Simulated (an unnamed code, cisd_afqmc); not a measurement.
System: BrCl, charge 0, singlet. BrCl (SMILES ClBr).
B3LYP-D3(BJ)/def2-TZVP minimum from the unnamed code:
```
Cl
Br 1 2.1653
```

Atomisation energy term by term, kcal/mol (programs: unnamed code, cisd_afqmc). Radicals and triplets start from unrestricted determinants; spin-orbit coupling is neglected. Correlated methods leave the cores frozen (noble-gas shells, and filled d and f shells in the p block). No relativity. AFQMC is phaseless with a CISD trial state; ± is one standard error, without the phaseless bias. Outlying blocks are dropped, and bars are widened where a walk drifts. Over all cases where full CI ran beside it in this data, AFQMC minus full CI had a median of +0.1 mEh and passed +0.4 mEh in a tenth of the cases. CBS(X,Y): correlation extrapolated as X^-3, Hartree-Fock from the larger set. A bracket is a step between two methods taken in the basis named. Spin-orbit terms, left out, reach several kcal/mol for Br and I, and more for heavier atoms.

| term | basis | kcal/mol |
|---|---|---|
| Hartree-Fock | def2-QZVPP | 17.45 |
| CCSD correlation | CBS(def2-TZVPP,def2-QZVPP) | 33.61 |
| (T) | CBS(def2-TZVPP,def2-QZVPP) | 4.56 |
| CCSDT(Q) - CCSD(T) | def2-TZVPP | 0.19 |
| CCSDTQ - CCSDT(Q) | def2-SVP | -0.02 |
| minus zero-point energy | B3LYP-D3(BJ)/def2-TZVP, harmonic | -0.61 |
| sum: D0 |  | 55.2 |

The step beyond CCSD(T) by other levels: CCSDTQ in def2-SVP 0.28; AFQMC/CISD in def2-SVP 0.25 ± 0.19; CCSDT(Q) in def2-SVP 0.29; AFQMC/CISD in def2-TZVPP 0.41 ± 0.26 kcal/mol.
